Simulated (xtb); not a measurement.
The xtb input:
```
$ xtb mol.xyz --gfn 2 --uhf 1 --alpb toluene --json

# file mol.xyz
24

C     -3.42005593    -1.59776288     0.17650524
C     -2.00634910    -1.16044827     0.15490569
N     -1.68945754     0.15737295     0.05938301
C     -0.42684669     0.66714745    -0.05503179
C     -0.35771628     2.17869080    -0.11380270
N      0.54968540    -0.16121517    -0.11342333
C      1.91686145     0.26343604    -0.21423436
C      2.54775746     0.27864727     1.18368317
C      2.65036474    -0.73425151    -1.11230001
H     -4.07846862    -0.77732044     0.46145898
H     -3.74902579    -1.96570758    -0.80299394
H     -3.55844674    -2.41535148     0.88450225
H     -1.18782910    -1.84865105     0.08833311
H     -2.45764824     0.81457998     0.09124210
H      0.30478606     2.55832315     0.66234375
H     -1.34113487     2.62317347     0.02131315
H      0.03719562     2.49812053    -1.07825086
H      2.01764096     1.27174004    -0.65303333
H      2.46033121    -0.70777074     1.63151180
H      3.59875837     0.55088648     1.12128289
H      2.03649917     0.99335249     1.82534593
H      3.70365877    -0.47485828    -1.18881258
H      2.55580081    -1.73353202    -0.69700622
H      2.21219313    -0.73284238    -2.10730593
```

Q: What dipole moment does GFN2-xTB with ALPB(toluene) in xtb give?

A: 3.24 D

Q: What total energy does GFN2-xTB with ALPB(toluene) give?

A: -28.4365 Eh

Q: Give the partial charges in atom order at the level GFN2-xTB with ALPB(toluene).

A: C1 -0.10, C2 -0.04, N3 -0.09, C4 0.13, C5 -0.12, N6 -0.32, C7 0.07, C8 -0.10, C9 -0.11, H10 0.04, H11 0.05, H12 0.05, H13 0.06, H14 0.18, H15 0.04, H16 0.03, H17 0.04, H18 -0.01, H19 0.04, H20 0.03, H21 0.03, H22 0.03, H23 0.05, H24 0.03
